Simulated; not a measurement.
Two structures of CH$_{8}$N$_{2}$Si, singlet, reached by relaxing down either side of one saddle point (PBE0-D4/def2-TZVP). Energies are electronic, without zero-point energy. Computed with an electronic-structure code (basis: def2-TZVPP and def2-QZVPP); correlated methods freeze the cores. Extrapolation: Hartree–Fock as exp(−7.88 √X), correlation as X^−2.97. First:

Si1  (0.044, 0.443, 0.122)
N2  (1.715, 0.438, -0.260)
N3  (-0.802, 0.589, -1.365)
H4  (-0.590, 1.344, -1.996)
H5  (-0.086, 1.590, 1.073)
C6  (-0.648, -1.078, 0.956)
H7  (2.113, -0.241, -0.887)
H8  (2.393, 0.797, 0.390)
H9  (-1.764, 0.305, -1.438)
H10  (-0.144, -1.252, 1.910)
H11  (-0.513, -1.966, 0.333)
H12  (-1.717, -0.968, 1.163)
(Å)

Second:

| atom | x (Å) | y (Å) | z (Å) |
| --- | --- | --- | --- |
| Si1 | -0.4505 | 0.4941 | 0.1116 |
| N2 | 1.3649 | 0.4404 | -0.5671 |
| N3 | -1.0540 | 0.8609 | -1.3430 |
| H4 | 1.0773 | 0.6464 | -1.5328 |
| H5 | -0.2429 | 1.4873 | 1.2268 |
| C6 | -0.5871 | -1.1709 | 0.9663 |
| H7 | 1.8461 | -0.4512 | -0.5179 |
| H8 | 1.9734 | 1.1731 | -0.2178 |
| H9 | -2.0119 | 1.0642 | -1.5712 |
| H10 | 0.1539 | -1.2942 | 1.7629 |
| H11 | -0.4939 | -1.9949 | 0.2535 |
| H12 | -1.5753 | -1.2551 | 1.4286 |

(1) Which bonds change from the first to the second?

(2) Give the saddle point's structure and its height above each. (To be estimated.)

No T1 diagnostic of these runs exceeds 0.014.

## Answers

(1) CH₈N₂Si ([CH3][SiH]([NH2])[NH2]) → CH₅NSi ([CH3][SiH][NH]) + NH₃ (still joined by a long Si–N bond); bonds formed: N2–H4; bonds broken: N3–H4; bonds weakened to dative contacts: Si1–N2.

(2) The calculation gives: 221.0 kJ/mol above the first and 24.0 kJ/mol above the second (CCSD(T) at an estimated basis limit (MP2 extrapolated from triple and quadruple zeta, plus CCSD(T) − MP2 in triple zeta)).
```csv
atom,x (Å),y (Å),z (Å)
Si1,-0.3359,0.4620,0.1992
N2,1.3656,0.4647,-0.5851
N3,-0.8550,0.8368,-1.3183
H4,0.6135,0.7259,-1.4617
H5,-0.2547,1.4755,1.3009
C6,-0.6062,-1.1961,1.0162
H7,1.8682,-0.4091,-0.6792
H8,2.0052,1.2088,-0.3355
H9,-1.7594,1.0461,-1.7007
H10,0.0603,-1.3435,1.8707
H11,-0.4681,-2.0151,0.3059
H12,-1.6336,-1.2558,1.3876
```

Labels in which every atom is bracketed show which atoms are joined, not bond orders.

For scale, one of the runs: CCSD(T)/def2-TZVPP, 247 basis functions, launched by `dft run in.yaml --threads 4 --pin off --events-out ev --progress --plain --max-ram 9574MiB`. Hardware: 4 CPU threads of an Intel Xeon 6975P-C, shared host. Wall time 29 s; peak host memory 5.6 GiB.
